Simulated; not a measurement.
Fractional charge and spin in the 7s shell of hassium: the spin-up occupation runs from 0 to 1 and the spin-down occupation from 0 to 1; the fullest corner is Hs, [Rn] 5f14 6d(up 3, down 3) 7s(up 1, down 1). Calculated with a radial shooting solver on a logarithmic mesh with Libxc functionals: scalar-relativistic Kohn-Sham, LDA (Slater exchange, Perdew-Wang correlation), spin-polarised, spherical densities, finite nucleus; Fermi nuclear charge, rms radius of each element as measured or else 0.836 A^(1/3) + 0.57 fm. Energy (eV) minus the two flat planes that join the four corners (they meet along the diagonal where the two added fractions sum to one electron); zero is where a piecewise linear energy would lie.

| down \ up | 0 | 0.25 | 0.5 | 0.75 | 1 |
|---|---|---|---|---|---|
| 0 | 0.000 | -0.732 | -0.972 | -0.726 | 0.000 |
| 0.25 | -0.732 | -0.932 | -0.650 | 0.108 | -0.669 |
| 0.5 | -0.972 | -0.650 | 0.144 | -0.600 | -0.886 |
| 0.75 | -0.726 | 0.108 | -0.600 | -0.853 | -0.660 |
| 1 | 0.000 | -0.669 | -0.886 | -0.660 | 0.000 |

Corners above the fullest one (they belong to Hs+ and the next ion): (up 1, down 0) 11.401 eV, (up 0, down 1) 11.401 eV, (up 0, down 0) 30.821 eV. With half an added electron in each spin the energy lies 0.144 eV from the planes, and with half an added electron in spin up alone -0.972 eV. The planes are only a guide here: the flat-plane condition holds for ground states with one frontier orbital, while this shell lies below other occupied shells, so the corners above the fullest one are inner-hole states and not the ground states of those ions.

Cost: 15 timed runs behind this took 0.75 to 8.7 s of wall time each (median 0.78 s), on one thread (processor not recorded).
